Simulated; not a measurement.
# Relative stability

The two ends of one reaction step of C₂H₁₀OSi, closed shell (PBE0-D4/def2-TZVP).

A:

| atom | x (Å) | y (Å) | z (Å) |
| --- | --- | --- | --- |
| Si1 | -1.5819 | 0.6129 | 0.1484 |
| O2 | 1.1992 | -0.9802 | -0.6758 |
| C3 | 1.6208 | -1.7985 | 0.3930 |
| H4 | -2.9571 | 1.1015 | 0.4467 |
| H5 | -1.0763 | -0.0850 | 1.3614 |
| H6 | -1.7071 | -0.3977 | -0.9428 |
| H7 | 0.4011 | -1.3571 | -1.0541 |
| C8 | -0.4626 | 2.0172 | -0.3568 |
| H9 | 1.8708 | -2.8135 | 0.0622 |
| H10 | 0.8689 | -1.8599 | 1.1887 |
| H11 | 2.5210 | -1.3442 | 0.8080 |
| H12 | -0.8489 | 2.5236 | -1.2441 |
| H13 | -0.3798 | 2.7538 | 0.4454 |
| H14 | 0.5320 | 1.6272 | -0.5803 |

B:

Si1  (-0.941, -0.223, 1.592)
O2  (0.595, -0.518, 1.088)
C3  (0.926, -1.646, 0.313)
H4  (-0.905, 1.068, 2.315)
H5  (-1.418, -1.308, 2.496)
H6  (-1.876, -0.146, 0.435)
H7  (0.720, 1.338, -0.894)
C8  (0.108, 1.723, -1.709)
H9  (1.999, -1.621, 0.113)
H10  (0.395, -1.645, -0.646)
H11  (0.693, -2.579, 0.841)
H12  (-0.319, 0.891, -2.269)
H13  (-0.698, 2.334, -1.301)
H14  (0.721, 2.331, -2.374)
(Å)

Program: an electronic-structure code. Basis: def2-TZVPP. Cores are frozen in the correlated methods. B3LYP uses VWN-RPA correlation.

Problem. Which structure is lower at CCSD(T), and by how much? (An estimate is asked for; the value comes from the calculation.)

Solution. By the calculation: B, by 87.0 kJ/mol (electronic energy, against the other). By their contacts, A is a complex of CH₆Si ([CH3][SiH3]) + CH₄O ([CH3][OH]) and B is a complex of CH₆OSi ([CH3][O][SiH3]) + CH₄.

All methods give the same order:

```tsv
method	E(B) − E(A) (kJ/mol)
SPW92	-71.1
PBE-D4	-75.2
BLYP-D4	-88.2
r2SCAN-D4	-85.7
B97M-V	-86.8
PBE0-D4	-78.1
B3LYP-D4	-89.8
r2SCAN0-D4	-85.9
BHLYP-D4	-94.4
CAM-B3LYP-D4	-91.3
wB97X-V	-85.5
wB97M-V	-84.4
B2PLYP	-91.2
PBE-QIDH	-84.1
RPA on PBE	-88.3
HF	-103.8
MP2	-90.1
CCSD	-88.8
CCSD(T)	-87.0
```

T1 diagnostic: at most 0.010.

Labels in which every atom is bracketed show which atoms are joined, not bond orders.

For scale, one of the runs: CCSD(T)/def2-TZVPP, 275 basis functions, launched by `dft run in.yaml --threads 8 --pin off --events-out ev --progress --plain --max-ram 19148MiB`. The run took 29 s on 8 CPU threads of an AMD EPYC 9R45 (shared host), with 7.5 GiB of host memory at its peak.
